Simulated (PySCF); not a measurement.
PySCF input file for Ga(H)(OH)2(PH3) (GaH₆O₂P), SMILES P.[OH][GaH][OH] (of its parts, which are bonded in the computed structure), neutral, multiplicity 1, TDA-PBE/def2-SVPD. Coordinates come from a PBE-D3(BJ)/def2-SVP optimisation. The structure was generated by enumeration; whether it is a known compound was not checked. One conformer was computed; it need not be the lowest.

```python
import numpy as np
from pyscf import gto, scf, dft, tdscf

mol = gto.M(
    atom='''
    Ga    0.42603684    0.60010592    0.20923869
    H     1.97504694    0.71989841   -0.00836504
    O    -0.42174875    0.64358642    1.82003255
    H     0.20981470    0.64145038    2.56135008
    O    -0.72457498    1.04759757   -1.14114870
    H    -1.60292310    1.23974213   -0.76231552
    P    -0.20007732   -1.84417093   -0.69893393
    H    -0.08354747   -1.88041149   -2.12304270
    H    -1.62369225   -1.95596385   -0.63695089
    H     0.08990866   -3.23490696   -0.46413685
    ''',
    basis='def2-SVPD',
    charge=0,
    spin=0,
    max_memory=1600,
    verbose=4,
)
mf = dft.RKS(mol, xc='pbe').density_fit(auxbasis='def2-universal-jkfit')
mf.grids.level = 3
mf.conv_tol = 1e-9
mf.max_cycle = 100
mf.kernel()
mf.grids = dft.Grids(mol).set(level=1).build(with_non0tab=True)  # coarser grid for the response kernel
td = tdscf.TDA(mf)
td.singlet = True
td.nstates = 10
td.conv_tol = 1e-4
td.positive_eig_threshold = 1e-6
td.kernel(x0=td.get_init_guess(mf, 15))
td.analyze()
tt = tdscf.TDA(mf)
tt.singlet = False
tt.nstates = 4
tt.conv_tol = 1e-4
tt.positive_eig_threshold = 1e-6
tt.kernel(x0=tt.get_init_guess(mf, 9))
tt.analyze(verbose=3)
```

Output:

```
PySCF version 2.14.0

[INPUT] verbose = 4
[INPUT] num. atoms = 10
[INPUT] num. electrons = 68
[INPUT] charge = 0
[INPUT] spin (= nelec alpha-beta = 2S) = 0
[INPUT] symmetry False subgroup None
[INPUT] Mole.unit = angstrom
[INPUT] Symbol           X                Y                Z      unit          X                Y                Z       unit  Magmom
[INPUT]  1 Ga     0.426036840000   0.600105920000   0.209238690000 AA    0.805092946575   1.134035834530   0.395403818763 Bohr   0.0
[INPUT]  2 H      1.975046940000   0.719898410000  -0.008365040000 AA    3.732297799760   1.360410832410  -0.015807634621 Bohr   0.0
[INPUT]  3 O     -0.421748750000   0.643586420000   1.820032550000 AA   -0.796989630878   1.216202071289   3.439363057294 Bohr   0.0
[INPUT]  4 H      0.209814700000   0.641450380000   2.561350080000 AA    0.396492319908   1.212165540698   4.840250160333 Bohr   0.0
[INPUT]  5 O     -0.724574980000   1.047597570000  -1.141148700000 AA   -1.369248268912   1.979672496060  -2.156458510403 Bohr   0.0
[INPUT]  6 H     -1.602923100000   1.239742130000  -0.762315520000 AA   -3.029085657739   2.342773090785  -1.440567553305 Bohr   0.0
[INPUT]  7 P     -0.200077320000  -1.844170930000  -0.698933930000 AA   -0.378091338537  -3.484977984584  -1.320793706866 Bohr   0.0
[INPUT]  8 H     -0.083547470000  -1.880411490000  -2.123042700000 AA   -0.157881836700  -3.553462717585  -4.011969253757 Bohr   0.0
[INPUT]  9 H     -1.623692250000  -1.955963850000  -0.636950890000 AA   -3.068333663079  -3.696235986050  -1.203662736898 Bohr   0.0
[INPUT] 10 H      0.089908660000  -3.234906960000  -0.464136850000 AA    0.169902743627  -6.113088192849  -0.877091530818 Bohr   0.0

nuclear repulsion = 370.51648070874
number of shells = 66
number of NR pGTOs = 248
number of NR cGTOs = 156
basis = def2-SVPD
ecp = {}


[settings echo left out]
init E= -2418.65918744436
  HOMO = -0.297769927486718  LUMO = -0.0768810029689  gap/eV = 6.01069
cycle= 1 E= -2418.91305962888  delta_E= -0.254  |g|= 1.36  |ddm|= 3.82
  HOMO = -0.047466407990008  LUMO = -0.0358286603186251  gap/eV = 0.31668
cycle= 2 E= -2415.15399244904  delta_E= 3.76  |g|=    4  |ddm|= 5.35
  HOMO = -0.230790241398176  LUMO = -0.0549059249765902  gap/eV = 4.78606
cycle= 3 E= -2419.18199402272  delta_E= -4.03  |g|=  0.5  |ddm|= 4.48
  HOMO = -0.226653043517143  LUMO = -0.0410319599308147  gap/eV = 5.05101
cycle= 4 E= -2419.22687313806  delta_E= -0.0449  |g|= 0.306  |ddm|= 1.02
  HOMO = -0.238044573165002  LUMO = -0.0441362323010441  gap/eV = 5.27651
cycle= 5 E= -2419.23933756081  delta_E= -0.0125  |g|= 0.0745  |ddm|= 0.349
  HOMO = -0.232682315022275  LUMO = -0.0406748778825077  gap/eV = 5.22479
cycle= 6 E= -2419.24028794012  delta_E= -0.00095  |g|= 0.0503  |ddm|= 0.129
  HOMO = -0.236553146250845  LUMO = -0.0401910634030522  gap/eV = 5.34328
cycle= 7 E= -2419.2407951286  delta_E= -0.000507  |g|= 0.0119  |ddm|= 0.0547
  HOMO = -0.237267674799611  LUMO = -0.040720002638067  gap/eV = 5.34833
cycle= 8 E= -2419.2408231066  delta_E= -2.8e-05  |g|= 0.00318  |ddm|= 0.0157
  HOMO = -0.23729687652029  LUMO = -0.0406335637007862  gap/eV = 5.35148
cycle= 9 E= -2419.24082601944  delta_E= -2.91e-06  |g|= 0.000743  |ddm|= 0.00582
  HOMO = -0.237386869932606  LUMO = -0.0406805119495255  gap/eV = 5.35265
cycle= 10 E= -2419.24082615116  delta_E= -1.32e-07  |g|= 0.000173  |ddm|= 0.00131
  HOMO = -0.237368695138173  LUMO = -0.0406670834972669  gap/eV = 5.35252
cycle= 11 E= -2419.24082616076  delta_E= -9.6e-09  |g|= 4.66e-05  |ddm|= 0.000411
  HOMO = -0.237370298495806  LUMO = -0.0406667475557057  gap/eV = 5.35258
cycle= 12 E= -2419.2408261616  delta_E= -8.4e-10  |g|= 7.74e-06  |ddm|= 9.89e-05
  HOMO = -0.237370278464937  LUMO = -0.0406670752321459  gap/eV = 5.35257
Extra cycle  E= -2419.24082616159  delta_E= 6.37e-12  |g|= 1.13e-05  |ddm|= 3.26e-05
converged SCF energy = -2419.24082616159
tot grids = 39024
Overwritten attributes  positive_eig_threshold  of <class 'pyscf.tdscf.rks.TDA'>


******** <class 'pyscf.tdscf.rks.TDA'> for <class 'pyscf.df.df_jk.DFRKS'> ********
nstates = 10 singlet
deg_eia_thresh = 1.000e-03
wfnsym = None
conv_tol = 0.0001
eigh lindep = 1e-12
eigh level_shift = 0
eigh max_cycle = 100


Excitation energies (eV)
[5.4961235  5.66375437 5.72904333 5.8037705  5.93485282 5.98920039
 6.19131133 6.29879549 6.38684194 6.4576107 ]

** Singlet excitation energies and oscillator strengths **
Excited State   1:      5.49612 eV    225.58 nm  f=0.0155
      33 -> 35       -0.17148
      34 -> 35        0.60956
      34 -> 36        0.28631
Excited State   2:      5.66375 eV    218.91 nm  f=0.0133
      33 -> 35        0.66343
      34 -> 36        0.13835
      34 -> 37       -0.11825
Excited State   3:      5.72904 eV    216.41 nm  f=0.0136
      33 -> 37       -0.12459
      34 -> 36        0.18356
      34 -> 37        0.66094
Excited State   4:      5.80377 eV    213.63 nm  f=0.0015
      33 -> 36       -0.69391
Excited State   5:      5.93485 eV    208.91 nm  f=0.0108
      33 -> 37        0.55642
      34 -> 35        0.14360
      34 -> 36       -0.29598
      34 -> 37        0.18243
      34 -> 38       -0.14394
Excited State   6:      5.98920 eV    207.01 nm  f=0.1366
      33 -> 37       -0.37452
      34 -> 35        0.20504
      34 -> 36       -0.41820
      34 -> 38       -0.31055
Excited State   7:      6.19131 eV    200.26 nm  f=0.0366
      31 -> 35        0.13785
      32 -> 35        0.32555
      32 -> 37        0.11528
      34 -> 35        0.13499
      34 -> 36       -0.17008
      34 -> 38        0.53297
Excited State   8:      6.29880 eV    196.84 nm  f=0.0436
      31 -> 35       -0.16308
      32 -> 35        0.47212
      32 -> 36        0.17762
      33 -> 38        0.37640
      34 -> 38       -0.19483
Excited State   9:      6.38684 eV    194.12 nm  f=0.0033
      31 -> 35       -0.19801
      32 -> 35        0.12105
      32 -> 36       -0.64915
      32 -> 37        0.11320
Excited State  10:      6.45761 eV    192.00 nm  f=0.0005
      32 -> 37        0.15567
      34 -> 39        0.67136

** Transition electric dipole moments (AU) **
state          X           Y           Z        Dip. S.      Osc.
  1        -0.0465     -0.3249     -0.0841      0.1148      0.0155
  2        -0.0185     -0.2892     -0.1095      0.0959      0.0133
  3         0.1990      0.1982      0.1347      0.0970      0.0136
  4        -0.0209      0.0957     -0.0252      0.0102      0.0015
  5         0.0248     -0.2589      0.0802      0.0741      0.0108
  6        -0.2242     -0.9372     -0.0514      0.9313      0.1366
  7        -0.2111     -0.4353     -0.0843      0.2412      0.0366
  8        -0.2167      0.4451      0.1937      0.2826      0.0436
  9        -0.1184      0.0804     -0.0248      0.0211      0.0033
 10        -0.0458      0.0243      0.0139      0.0029      0.0005

** Transition velocity dipole moments (imaginary part, AU) **
state          X           Y           Z        Dip. S.      Osc.
  1        -0.0206     -0.0508     -0.0028      0.0030      0.0099
  2        -0.0134     -0.0571     -0.0040      0.0035      0.0111
  3         0.0119      0.0449      0.0332      0.0033      0.0103
  4         0.0020      0.0185     -0.0131      0.0005      0.0016
  5        -0.0054     -0.0196     -0.0120      0.0006      0.0017
  6        -0.0385     -0.1500     -0.0345      0.0252      0.0763
  7        -0.0652     -0.0602     -0.0280      0.0087      0.0254
  8        -0.0275      0.0719      0.0528      0.0087      0.0251
  9        -0.0186      0.0106      0.0080      0.0005      0.0015
 10        -0.0048      0.0201     -0.0024      0.0004      0.0012

** Transition magnetic dipole moments (imaginary part, AU) **
state          X           Y           Z
  1         0.0309      0.0736     -0.1770
  2        -0.5314      0.0174      0.0184
  3         0.0891      0.0245     -0.3188
  4         0.3267     -0.1255      0.2793
  5         0.4492     -0.0704     -0.2242
  6        -0.0288     -0.0583     -0.3475
  7        -0.1326      0.0470      0.4922
  8         0.3065      0.1649     -0.4051
  9         0.0788     -0.4024      0.1680
 10        -0.5035      0.1786      0.3502


******** <class 'pyscf.tdscf.rks.TDA'> for <class 'pyscf.df.df_jk.DFRKS'> ********
nstates = 4 triplet
deg_eia_thresh = 1.000e-03
wfnsym = None
conv_tol = 0.0001
eigh lindep = 1e-12
eigh level_shift = 0
eigh max_cycle = 100


Excitation energies (eV)
[5.10759226 5.28371543 5.42817695 5.56979652]

** Triplet excitation energies and oscillator strengths **
Excited State   1:      5.10759 eV    242.74 nm  f=0.0000
Excited State   2:      5.28372 eV    234.65 nm  f=0.0000
Excited State   3:      5.42818 eV    228.41 nm  f=0.0000
Excited State   4:      5.56980 eV    222.60 nm  f=0.0000
```

Self-consistency was reached.
